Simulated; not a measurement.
A set of 12 reactions (redistribution), with CCSD(T)/CBS values in kJ/mol:

| reaction | ΔE |
| --- | --- |
| `[Br][Sn][Br]` + `C[O][Al]([OH])[F]` → `C[O][Sn][Br]` + `[OH][Al]([F])[Br]` | 39.4 |
| `C[Se][AlH][F]` + `[F][GeH2][F]` → `C[Se][GeH2][F]` + `[F][AlH][F]` | -70.2 |
| `[Cl][InH][Cl]` + `N[SiH](F)Br` → `[Cl][InH2]` + `N[Si](F)(Cl)Br` | 21.0 |
| `BBBr` + `C[SiH](Cl)S[SiH2]Cl` → `Cl[SiH2]BBr` + `BS[SiH](C)Cl` | -13.5 |
| `[OH][GeH2][C]#C[SiH3]` + `NC(=O)[SiH2]Cl` → `N[C](=O)[GeH2][OH]` + `[SiH3]C#C[SiH2]Cl` | -9.4 |
| `O/C=N/BF` + `C[Te][SiH](N)F` → `C[Te]BF` + `N[SiH](F)/N=C/O` | 16.6 |
| `BCBCl` + `[CH3][GeH2][O]C=O` → `B[O][GeH2][CH3]` + `O=CCBCl` | -66.2 |
| `[SiH3][O][In]([SH])[Br]` + `C[O][GeH]([SH])[Cl]` → `[SH][In]([SH])[Br]` + `C[O][GeH]([Cl])[O][SiH3]` | -51.3 |
| `NB[SeH]` + `BB(N)O` → `NB(O)[SeH]` + `BBN` | 10.6 |
| `[F][Ga]([F])[O][SiH3]` + `C[O][Zn][Cl]` → `[SiH3][O][Zn][Cl]` + `C[O][Ga]([F])[F]` | -16.1 |
| `C=[CH][AlH][Cl]` + `[CH3][SnH2][SiH2]O` → `O[SiH2][AlH][Cl]` + `C=[CH][SnH2][CH3]` | 50.3 |
| `CO[Si](F)(Cl)SC` + `C[BH][GeH3]` → `CO[SiH](Cl)SC` + `C[B](F)[GeH3]` | 4.8 |

Calculated with an electronic-structure code (gas phase, PBE0-D4/def2-TZVP geometries, no zero-point term in ΔE). CCSD(T)/CBS adds triple-zeta CCSD(T) − MP2 to the extrapolated MP2 energy (def2 sets, frozen cores). This one scheme is used for every species. Double bonds are as drawn, so ΔE can hold a change between cis and trans. DFT in def2-TZVPP. B3LYP here is the variant with VWN-RPA as its local correlation; programs differ in this. Elements past krypton have def2 core potentials. For Br, Ga, Ge, In, Se, Sn, Te outer-core shells are correlated without core-valence functions, which leaves a few kJ/mol of doubt a bond. Scalar relativity is left out up to krypton. One conformer a species, not always the lowest.

(1) Give the mean, mean absolute and largest difference (level minus CCSD(T)/CBS, kJ/mol) for: PBE-D4, B3LYP-D4, ωB97X-V, ωB97M-V, PBE, r2SCAN, B3LYP, HF/def2-TZVPP, MP2/def2-TZVPP, CCSD(T)/def2-TZVPP, HF/def2-QZVPP, MP2/def2-QZVPP, MP2/CBS(def2), CCSD/CBS(def2). (Estimate.)

The largest T1 diagnostic in the set is 0.015, for `C[O][Zn][Cl]` (customary mark 0.02).

CCSD(T)/CBS is a level of theory with its own doubt, and the functionals carry their triple-zeta basis error, so these figures describe this set and don't rank the functionals.

## Answers

(1) The calculation gave: 
```json
{"level": "PBE-D4", "mean": "0.8", "mean absolute": "5.3", "largest": "-11.9"}
{"level": "B3LYP-D4", "mean": "1.5", "mean absolute": "4.2", "largest": "10.0"}
{"level": "ωB97X-V", "mean": "0.9", "mean absolute": "3.0", "largest": "7.4"}
{"level": "ωB97M-V", "mean": "0.9", "mean absolute": "3.9", "largest": "-7.1"}
{"level": "PBE", "mean": "0.8", "mean absolute": "5.5", "largest": "-13.8"}
{"level": "r2SCAN", "mean": "1.4", "mean absolute": "4.0", "largest": "11.1"}
{"level": "B3LYP", "mean": "1.5", "mean absolute": "4.3", "largest": "12.0"}
{"level": "HF/def2-TZVPP", "mean": "3.5", "mean absolute": "7.4", "largest": "20.2"}
{"level": "MP2/def2-TZVPP", "mean": "-0.3", "mean absolute": "1.6", "largest": "-3.5"}
{"level": "CCSD(T)/def2-TZVPP", "mean": "-1.1", "mean absolute": "2.3", "largest": "-5.0"}
{"level": "HF/def2-QZVPP", "mean": "3.5", "mean absolute": "7.8", "largest": "20.4"}
{"level": "MP2/def2-QZVPP", "mean": "0.4", "mean absolute": "1.3", "largest": "4.1"}
{"level": "MP2/CBS(def2)", "mean": "0.8", "mean absolute": "1.7", "largest": "5.0"}
{"level": "CCSD/CBS(def2)", "mean": "0.5", "mean absolute": "1.4", "largest": "4.3"}
```

Wall times of runs on species here (3 to 13 atoms): PBE-D4/def2-TZVPP single point (48 runs), 0.7 to 7 s each on 2 to 4 threads, plus one NVIDIA H100 GPU for 4 of the runs; B3LYP-D4/def2-TZVPP single point (48 runs), 1.1 to 12 s each on 2 to 4 threads, plus one NVIDIA H100 GPU for 4 of the runs; B97M-V/def2-TZVPP single point (36 runs), 2.2 to 15 s each on 2 to 4 threads; CCSD(T)/def2-QZVPP single point (6 runs), 4.8 to 22 s each on 2 to 4 threads, plus one NVIDIA H100 GPU for 5 of the runs; PBE0-D4/def2-TZVP relaxation (48 runs), 4 s to 2.4 min each on 2 to 4 threads, plus one NVIDIA H100 GPU for 7 of the runs; PBE0-D4/def2-TZVP vibrational analysis (36 runs), 5.5 s to 5.9 min each on 2 to 4 threads. They ran on various AMD EPYC, Arm Neoverse and Intel Xeon processors (where recorded). Some hosts and some GPUs were shared with other jobs. The program was a development build.
